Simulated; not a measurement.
CuC2NO⁻, that is Cu(CO)(CN) with one electron more, relaxed as a doublet with UKS PBE0-D4/def2-SVPD, starting from the PBE0-D4/def2-SVP geometry of the neutral singlet. Force threshold 0.02 eV/Å.

The highest occupied level of the relaxed charge -1 doublet lies above zero (up to 0.75 eV). By energy differences its removal costs 1.17 eV (each at its own geometry, to the charge 0 singlet, at PBE0-D4/def2-TZVPD). No other spin state of charge -1 was run.

Start:

```xyz
5

Cu   -0.022   -0.010   -0.007
C    -1.748    0.364   -0.523
O    -2.803    0.607   -0.838
C     1.739   -0.369    0.520
N     2.834   -0.592    0.847
```

```
step  energy (eV)  largest force component (eV/Å)  SCF passes
   1  -50229.4860                           6.092         304
   2  -50229.6459                           0.712         291
   3  -50229.6488                           0.098         322
   4  -50229.6490                           0.050         320
   5  -50229.6490                           0.035         261
   6  -50229.6490                           0.002         262
```

Force components are those of the run's own axes.

End:

```xyz
5

Cu   -0.015    0.003   -0.005
C    -1.740    0.369   -0.519
O    -2.851    0.605   -0.852
C     1.754   -0.372    0.524
N     2.852   -0.604    0.852
```

By distances, no bond broke or formed. The bond that changes most is C2–O3, from 1.13 to 1.18 Å (atoms count from 1).

No frequencies were taken in this run, so the end may be a saddle point.

Hardware: 4 threads of AMD EPYC 7B13 on a shared host. Wall time 3 min, peak host memory 0.59 GiB.
